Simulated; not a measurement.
Consider the formal exchange of groups at a Ge–N bond: `S=C=[N][GeH3]` + `C[N](C)[InH2]` → `C[N]([GeH3])[InH2]` + `CN=C=S`.

Calculated with an electronic-structure code (gas phase, PBE0-D4/def2-TZVP geometries, no zero-point term in ΔE). CCSD(T)/CBS adds triple-zeta CCSD(T) − MP2 to the extrapolated MP2 energy (def2 sets, frozen cores). This one scheme is used for every species. Functionals use def2-TZVPP. B3LYP here is the variant with VWN-RPA as its local correlation; programs differ in this. HSE06 is defined as in plane-wave codes. def2 core potentials past Kr. For Ge, In outer-core shells are correlated without core-valence functions, which leaves a few kJ/mol of doubt a bond. Scalar relativity is left out up to krypton.

`S=C=[N][GeH3]`:

```xyz
7

S     1.347    3.098   -0.158
C     0.584    1.732   -0.002
N    -0.022    0.720    0.136
Ge   -0.405   -1.066    0.025
H     0.826   -1.824    0.532
H    -1.627   -1.293    0.915
H    -0.703   -1.367   -1.447
```

`C[N](C)[InH2]`:

Cartesian coordinates in Å:
```
C -0.906 0.250 -1.069
N 0.026 0.006 -0.001
C -0.604 -0.571 1.155
In 1.998 0.425 -0.114
H -0.405 0.690 -1.935
H -1.397 -0.677 -1.403
H -1.707 0.941 -0.762
H -1.082 -1.536 0.921
H 0.122 -0.747 1.952
H -1.393 0.082 1.560
H 2.478 1.107 -1.609
H 2.871 0.030 1.304
```

`C[N]([GeH3])[InH2]`:

Z-matrix (Å, degrees):
```
C
N 1 1.453
H 1 1.099 2 112.2
H 1 1.095 2 111.2 3 119.7
H 1 1.099 2 112.2 3 -120.5
Ge 2 1.835 1 114.8 3 60.3
In 2 2.030 1 121.3 3 -119.8
H 6 1.546 2 110.3 1 -59.4
H 6 1.537 2 107.7 1 -179.9
H 6 1.546 2 110.3 1 59.5
H 7 1.709 2 115.8 1 180.0
H 7 1.715 2 112.2 1 -0.0
```

`CN=C=S`:

```xyz
7

C    -0.692    0.686   -0.143
N     0.434   -0.078    0.226
C     1.127   -1.031    0.266
S     2.111   -2.260    0.370
H    -1.292    0.155   -0.888
H    -0.375    1.642   -0.563
H    -1.313    0.887    0.733
```

**Question.** Is it downhill or uphill in electronic energy at CCSD(T)/CBS, and by how much? (An estimate is asked.)

**Answer.** The program gave: Uphill: ΔE = +29.3 kJ/mol.

**Question.** What do these levels give: B97M-V, r2SCAN0-D4, B3LYP, HSE06, CCSD(T)/def2-SVP, MP2/def2-TZVPP? (Best estimate.)

**Answer.** The program gave: B97M-V 34.7, r2SCAN0-D4 31.5, B3LYP 32.4, HSE06 29.7, CCSD(T)/def2-SVP 29.8, MP2/def2-TZVPP 29.7 kJ/mol.

Largest T1 diagnostic among the species: 0.017.

In def2-TZVPP, CCSD(T) changes the Hartree–Fock value by −9.3 kJ/mol (the triples alone add −1.1 kJ/mol) and MP2 changes it by −12.0 kJ/mol. Leaving LDA and LC-ωPBE aside and taking each functional with its dispersion term where it has one, the values, not all of them listed here, spread over 8.2 kJ/mol, from PBE-D4 to B97M-V.

Wall-clock times of runs on species here (7 to 12 atoms): PBE-D4/def2-TZVPP single point (4 runs), 2 to 3.6 s each on 2 to 4 threads, plus one NVIDIA H100 GPU for one of the runs; r2SCAN0-D4/def2-TZVPP single point (4 runs), 3 to 6.5 s each on 2 to 4 threads, plus one NVIDIA H100 GPU for one of the runs; B97M-V/def2-TZVPP single point (4 runs), 4.1 to 8 s each on 2 to 4 threads, plus one NVIDIA H100 GPU for one of the runs; PBE0-D4/def2-TZVP vibrational analysis (4 runs), 75 s to 2.3 min each on 2 to 4 threads, plus one NVIDIA H100 GPU for one of the runs. The processor was AMD EPYC 7R13 (where recorded). Some hosts and some GPUs were shared, so the times are rough. The program was a development build.
